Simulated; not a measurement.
Values are calculated unless marked as measured or tabulated.
Species: the einsteinium ion Es92+. Configuration: [He] 2s2 2p3.

Code: a radial shooting solver on a logarithmic mesh with Libxc functionals. Model: scalar-relativistic Kohn-Sham, LB94 model potential, spin-polarised, spherical densities, finite nucleus; open shells are filled with parallel spins first (spin-orbit coupling, left out, can overturn this in heavy ions); Fermi nuclear charge, rms radius 5.85 fm (estimated from 0.836 A^(1/3) + 0.57 fm).

Energy parts (hartree):
| part | energy |
|---|---|
| kinetic | 24269.6531 |
| electron-nucleus | -42795.6776 |
| Hartree | 657.2611 |
(The LB94 potential has no energy functional, so no total or exchange-correlation energy is given.)

Orbitals (lengths in bohr, moments of r in powers of bohr; r(90%) holds 90 % of the orbital's charge):
orbital  occ.  eigenvalue (hartree)  r(90%)
1s up       1             -5560.861  0.0227
1s down     1             -5561.591  0.0227
2s up       1             -1384.254  0.0782
2s down     1             -1379.597  0.0782
2p up       3             -1197.233  0.0770
2p down     0             -1192.767  0.0771

The highest occupied level is 2p up at -32578 eV. The electron density at the nucleus is 1.214e+07 e/bohr^3 (large components only). Spin moment in Bohr magnetons: 3. Summed over all electrons, <r^2> = 0.01454 bohr^2, which gives a Langevin (diamagnetic) susceptibility term of -0.0115 x 10^-6 cm^3/mol. For comparison, the ionisation energy in NIST's Atomic Spectra Database is 31100 eV (theoretical). In exact Kohn-Sham theory the highest level is minus the ionisation energy, but local and semilocal functionals leave it too shallow, through self-interaction and a potential that decays too fast; potentials with the right tail come closer.

The calculation behind this took 0.1 s on one thread (processor not recorded).
